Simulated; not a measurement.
Species: O2+. Configuration: 2s2 2p2 3d2 (not the ground configuration).

All-electron calculation, non-relativistic Kohn-Sham, BP86, spin-polarised, spherical densities, point nucleus; open shells are filled with parallel spins first. Program: a radial shooting solver on a logarithmic mesh with Libxc functionals.

Energy parts (Ry):
| part | energy |
|---|---|
| total | -54.11708 |
| kinetic | 53.85826 |
| electron-nucleus | -128.02233 |
| Hartree | 27.37615 |
| exchange-correlation | -7.32917 |

Orbitals (lengths in bohr, moments of r in powers of bohr; r(max) is where P^2 peaks):
orbital  occ.  eigenvalue (Ry)  r(max)     <r>
2s up       1         -7.11854  0.6990  0.8385
2s down     1         -6.68495  0.7059  0.8514
2p up       2         -6.47605  0.5490  0.7203
2p down     0         -5.83199  0.5715  0.7495
3d up       2         -1.05825   2.143   2.571

The highest occupied level is 3d up at -14.398 eV. The configuration is held as typed, so some empty levels lie below it. Spin moment in Bohr magnetons: 4.

Time and hardware: the run behind this took 0.09 s (wall time) on one thread (processor not recorded).
